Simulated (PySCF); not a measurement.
Molfile (atoms numbered from 1):
```
C7H11NSi
     RDKit          3D

 20 21  0  0  0  0  0  0  0  0999 V2000
    0.7524   -2.5304   -1.0186 C   0  0  0  0  0  0  0  0  0  0  0  0
    0.5286   -1.4032   -0.6741 C   0  0  0  0  0  0  0  0  0  0  0  0
    0.2495   -0.0668   -0.2237 C   0  0  2  0  0  0  0  0  0  0  0  0
   -0.6643    0.0350    0.9022 N   0  0  0  0  0  0  0  0  0  0  0  0
   -0.6999   -0.9923    1.9033 C   0  0  0  0  0  0  0  0  0  0  0  0
   -1.8303   -0.8089    0.9653 C   0  0  0  0  0  0  0  0  0  0  0  0
   -0.2426    0.8867   -1.3400 C   0  0  0  0  0  0  0  0  0  0  0  0
    0.5212    2.1644   -0.9492 C   0  0  0  0  0  0  0  0  0  0  0  0
    1.6755    1.1759    0.2049 Si  0  0  0  0  0  4  0  0  0  0  0  0
    0.9673   -3.5051   -1.3436 H   0  0  0  0  0  0  0  0  0  0  0  0
   -0.7901   -0.6405    2.9229 H   0  0  0  0  0  0  0  0  0  0  0  0
   -0.0734   -1.8695    1.7775 H   0  0  0  0  0  0  0  0  0  0  0  0
   -1.9734   -1.5574    0.1923 H   0  0  0  0  0  0  0  0  0  0  0  0
   -2.7369   -0.3256    1.3057 H   0  0  0  0  0  0  0  0  0  0  0  0
   -1.3272    0.9956   -1.3399 H   0  0  0  0  0  0  0  0  0  0  0  0
    0.0712    0.5166   -2.3157 H   0  0  0  0  0  0  0  0  0  0  0  0
    0.9593    2.6885   -1.7952 H   0  0  0  0  0  0  0  0  0  0  0  0
   -0.1213    2.8666   -0.4231 H   0  0  0  0  0  0  0  0  0  0  0  0
    1.7485    1.5387    1.6141 H   0  0  0  0  0  0  0  0  0  0  0  0
    2.9807    0.8423   -0.3683 H   0  0  0  0  0  0  0  0  0  0  0  0
  1  2  3  0
  3  2  1  6
  3  4  1  0
  4  5  1  0
  5  6  1  0
  3  7  1  0
  7  8  1  0
  8  9  1  0
  9  3  1  0
  6  4  1  0
  1 10  1  0
  5 11  1  0
  5 12  1  0
  6 13  1  0
  6 14  1  0
  7 15  1  0
  7 16  1  0
  8 17  1  0
  8 18  1  0
  9 19  1  0
  9 20  1  0
M  END
```

All values are calculated (PySCF 2.14): shieldings: GIAO PBE0/pcSseg-1, geometry from GFN2-xTB. One averaged value for each set of equivalent atoms, no relativistic terms, one computed conformer, in vacuum.

Question: Predict the 2D correlation tables (HSQC, COSY, HMBC).

Answer: 

HSQC (one-bond C–H):
```tsv
δH	δC
2.50 (H16)	37.7 (C7)
2.50 (H15)	37.7 (C7)
1.94 (H18)	5.7 (C8)
1.92 (H10)	82.4 (C1)
1.60 (H12/H14)	24.0 (C5/C6)
1.60 (H11/H13)	24.0 (C5/C6)
1.39 (H17)	5.7 (C8)
```

COSY cross peaks (H two or three bonds apart, from the bond graph; peaks can be absent where the dihedral angle is near 90°):
```tsv
δH	δH
4.91 (H20)	4.73 (H19)
4.91 (H20)	1.94 (H18)
4.91 (H20)	1.39 (H17)
4.73 (H19)	1.94 (H18)
4.73 (H19)	1.39 (H17)
2.50 (H16)	2.50 (H15)
2.50 (H16)	1.94 (H18)
2.50 (H16)	1.39 (H17)
2.50 (H15)	1.94 (H18)
2.50 (H15)	1.39 (H17)
1.94 (H18)	1.39 (H17)
1.60 (H12/H14)	1.60 (H11/H13)
```

HMBC (two and three bonds, from the bond graph):
```tsv
δH	δC
4.91 (H20)	86.0 (C2), 53.5 (C3), 37.7 (C7), 5.7 (C8)
4.73 (H19)	86.0 (C2), 53.5 (C3), 37.7 (C7), 5.7 (C8)
2.50 (H16)	86.0 (C2), 53.5 (C3), 5.7 (C8)
2.50 (H15)	86.0 (C2), 53.5 (C3), 5.7 (C8)
1.94 (H18)	53.5 (C3), 37.7 (C7)
1.92 (H10)	86.0 (C2), 53.5 (C3)
1.60 (H12/H14)	53.5 (C3), 24.0 (C5/C6)
1.60 (H11/H13)	53.5 (C3), 24.0 (C5/C6)
1.39 (H17)	53.5 (C3), 37.7 (C7)
```

Referencing at the same level of theory: 1H, 13C vs TMS.

Shifts are as computed. Against solution values, carbons near 30 ppm lie about +3 ppm off and those near 130 ppm about +5 ppm. Of 1211 compounds with measured shifts, 218 miss one by over three times the rms of a fit or turn the order of signals round; such compounds aren't used in these exercises.

Timing: the PBE0/pcSseg-1 NMR shielding run behind this (20 atoms in its input) took 94 s of wall time on one thread of Arm Neoverse N1, with a peak memory of 1 GiB. The host was shared with other jobs, which can slow a run.
